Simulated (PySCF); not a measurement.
Ga(H)(OH)2(OH2) (GaH5O3), SMILES O.[OH][GaH][OH] (of its parts, which are bonded in the computed structure), neutral, multiplicity 1. Atoms are numbered in the order given.

```xyz
9

Ga     0.3134     0.3583     0.0000
H      1.7570     0.9435     0.0000
O     -0.7182     0.2541     1.4907
H     -0.4372     0.7704     2.2513
O     -0.7182     0.2541    -1.4907
H     -0.4372     0.7704    -2.2513
O      0.2075    -1.7587     0.0000
H     -0.3829    -1.7947    -0.7754
H     -0.3829    -1.7947     0.7754
```

Geometry optimised at ωB97X-D3(BJ)/def2-SVP. One conformer was computed; it need not be the lowest.

These are HF/def2-TZVP (PySCF) values and carry that method's errors.

ESP charges are fitted to the potential on shells at 1.4 to 2.0 van der Waals radii. Atomic charges (e):

```json
[
 {"atom": "Ga1", "meta-Löwdin": "1.01", "ESP fit": "1.08"},
 {"atom": "H2", "meta-Löwdin": "-0.15", "ESP fit": "-0.29"},
 {"atom": "O3", "meta-Löwdin": "-0.84", "ESP fit": "-0.87"},
 {"atom": "H4", "meta-Löwdin": "0.33", "ESP fit": "…"},
 {"atom": "O5", "meta-Löwdin": "-0.84", "ESP fit": "-0.87"},
 {"atom": "H6", "meta-Löwdin": "0.33", "ESP fit": "…"},
 {"atom": "O7", "meta-Löwdin": "-0.62", "ESP fit": "…"},
 {"atom": "H8", "meta-Löwdin": "0.39", "ESP fit": "…"},
 {"atom": "H9", "meta-Löwdin": "0.39", "ESP fit": "…"}
]
```

**Question.** What belongs in the gaps? (An estimate is asked for; the answer gives what the named calculation found.)

**Answer.** 
- H4, ESP fit: 0.38
- H6, ESP fit: 0.38
- O7, ESP fit: -0.76
- H8, ESP fit: 0.46
- H9, ESP fit: 0.46
